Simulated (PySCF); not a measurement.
Species: InEt2(CCH), C6H11In.
Bonds: In1–C2, In1–C9, In1–C16, C2–C3, C9–C10, C16–C17. Hydrogens: H4, H5 on C2; H6, H7, H8 on C3; H11, H12 on C9; H13, H14, H15 on C10; H18 on C17.

Computed, not measured: PBE0-D3(BJ)/def2-SVP geometry optimisation, gas phase, def2 core potentials past Kr (PySCF 2.14.0).

Task: What internal coordinates does the optimisation give?

Result: 
| bond | length (Å) |
| --- | --- |
| In1–C2, In1–C9 | 2.171 |
| In1–C16 | 2.135 |
| C2–C3, C9–C10 | 1.523 |
| C2–H4 and 3 like bonds | 1.103 |
| C3–H6 and 5 like bonds | 1.102 |
| C16–C17 | 1.223 |
| C17–H18 | 1.076 |

Bonds in one row agree within 0.01 Å and their mean is given. A selection of angles:
| angle | degrees |
| --- | --- |
| C2–In1–C9 | 132.9 |
| C2–In1–C16 | 113.1 |
| In1–C2–C3 | 113.5 |
| In1–C2–H4 | 109.2 |
| In1–C2–H5 | 105.4 |
| C3–C2–H4 | 111.8 |
| H4–C2–H5 | 105.9 |
| C2–C3–H6 | 111.8 |
| H6–C3–H7 | 106.8 |
| In1–C9–H11 | 107.5 |
| H14–C10–H15 | 106.4 |
| In1–C16–C17 | 179.6 |
| C16–C17–H18 | 179.8 |

Torsions: C9–In1–C2–C3 150°; C2–In1–C9–C10 173° (antiperiplanar). The mirror-image conformer, all signs reversed, is as good.

The C–In distances run from 2.135 Å (In1–C16) to 2.171 Å (In1–C2), a spread of 0.036 Å. The C–C distances run from 1.223 Å (C16–C17) to 1.524 Å (C2–C3), a spread of 0.301 Å. In1 (indium bonded to 3 C) is planar (angles 132.9°, 114.0° and 113.1°, sum 360.0°, 0.00 Å off the plane of its three neighbours).

Point group: C1 (no symmetry element, even within 0.4 Å). Stationary, but not proved a minimum. The numbers are those of one conformer.

The PBE0-D3(BJ)/def2-SVP geometry optimisation behind this (18 atoms in its input) took 2.2 min of wall time on one thread of Arm Neoverse V1, with a peak memory of 0.64 GiB. The host was shared, so the time is rough.
